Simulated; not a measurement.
Consider the formal exchange of groups at the Si–F bond: `C[Si](F)(F)N=C=O` + `C=COCC` → `C[SiH](F)N=C=O` + `C=COC(C)F`.

Isolated molecules relaxed with PBE0-D4/def2-TZVP; ΔE leaves out vibrations. CBS: MP2 limit from def2 TZ/QZ plus the TZ coupled-cluster correction, frozen cores. DFT in def2-TZVPP. B3LYP here is the variant with VWN-RPA as its local correlation; programs differ in this. Each species was taken in one conformer, which may not be the lowest.

`C[Si](F)(F)N=C=O`:

Cartesian coordinates in Å:
```
C -1.275 1.003 -0.140
Si -0.135 -0.212 0.614
F 0.473 0.345 1.966
F -0.896 -1.551 0.983
N 1.148 -0.603 -0.416
C 2.135 -1.133 -0.834
O 3.089 -1.621 -1.279
H -0.745 1.927 -0.378
H -2.092 1.240 0.545
H -1.702 0.604 -1.062
```

`C=COCC`:

Z-matrix (Å, degrees):
```
C
C 1 1.506
O 1 1.415 2 108.2
H 1 1.097 2 111.2 3 120.0
H 1 1.098 2 111.2 3 -120.0
H 2 1.092 1 110.0 3 180.0
H 2 1.091 1 110.8 3 -60.2
H 2 1.092 1 110.8 3 60.1
C 3 1.343 1 116.8 2 179.9
C 9 1.330 3 128.2 1 0.0
H 9 1.085 3 110.2 1 -179.9
H 10 1.081 9 118.6 3 -179.9
H 10 1.081 9 123.6 3 0.0
```

`C[SiH](F)N=C=O`:

```xyz
10

C    -0.942   -1.297   -0.222
Si    0.446   -0.128   -0.537
F     1.836   -0.871   -0.290
N     0.354    1.181    0.551
C     0.644    2.178    1.142
O     0.886    3.146    1.739
H    -0.909   -1.666    0.806
H    -0.887   -2.153   -0.898
H    -1.902   -0.798   -0.376
H     0.473    0.406   -1.915
```

`C=COC(C)F`:

Cartesian coordinates in Å:
```
C 0.100 1.871 1.201
C 0.008 1.656 -0.104
O 0.083 0.470 -0.763
C 0.037 -0.693 -0.012
C -0.180 -1.855 -0.933
F 1.235 -0.862 0.657
H -0.008 2.884 1.565
H 0.306 1.092 1.921
H -0.146 2.461 -0.813
H -0.736 -0.603 0.762
H -0.176 -2.783 -0.362
H -1.139 -1.753 -1.442
H 0.617 -1.886 -1.676
```

| level | ΔE (eV) | difference from CCSD(T)/CBS |
| --- | --- | --- |
| PBE0-D4 | 2.03 | -0.10 |
| B3LYP-D4 | 2.07 | -0.06 |
| r2SCAN0-D4 | 2.11 | -0.02 |
| revPBE | 1.96 | -0.17 |
| RPA@PBE/def2-TZVPP | 2.01 | -0.12 |
| HF/def2-TZVPP | 2.10 | -0.03 |
| CCSD/def2-TZVPP | 2.11 | -0.02 |
| CCSD(T)/def2-TZVPP | 2.09 | -0.04 |
| HF/def2-QZVPP | 2.13 | 0.00 |
| SCS-MP2/def2-QZVPP | 2.17 | 0.04 |
| CCSD(T)/CBS | 2.13 | 0 |

Problem. What do rigid-rotor, harmonic-oscillator terms from PBE0-D4/def2-TZVP frequencies (298.15 K, 1 bar) make of the CCSD(T)/CBS value? (Best estimate.)

Solution. The calculation gave: ΔZPE = -0.07 eV, ΔH = +2.06 eV, ΔS = -6 J/(mol·K), ΔG = +2.07 eV. Modes under 50 cm⁻¹ make the entropy rough.

Largest T1 diagnostic among the species: 0.014.

Leaving LDA and LC-ωPBE aside and taking each functional with its dispersion term where it has one, the values, not all of them listed here, spread over 0.15 eV, from PBE-D4 to B97M-V. From BLYP to BHLYP (50 % exact exchange), in def2-TZVPP and without D4, ΔE moves by +0.10 eV.

CCSD(T)/CBS has its own doubt, a few kJ/mol and more with outer-core shells, so smaller differences from it don't rank the levels.

Wall times of runs on species here (10 to 13 atoms): PBE-D4/def2-TZVPP single point (4 runs), 2.1 to 3.3 s each; LC-wPBE/def2-TZVPP single point (2 runs), 3.1 to 3.5 s each; r2SCAN0-D4/def2-TZVPP single point (4 runs), 4.3 to 7.5 s each; B97M-V/def2-TZVPP single point (4 runs), 8 to 12 s each; PBE0-D4/def2-TZVP relaxation (4 runs), 18 to 94 s each; CCSD(T)/def2-TZVPP single point (4 runs), 3.1 to 7.3 min each. They ran on 4 threads of Arm Neoverse V1 or Arm Neoverse V2 (where recorded). Some hosts were shared, and the program was a development build.
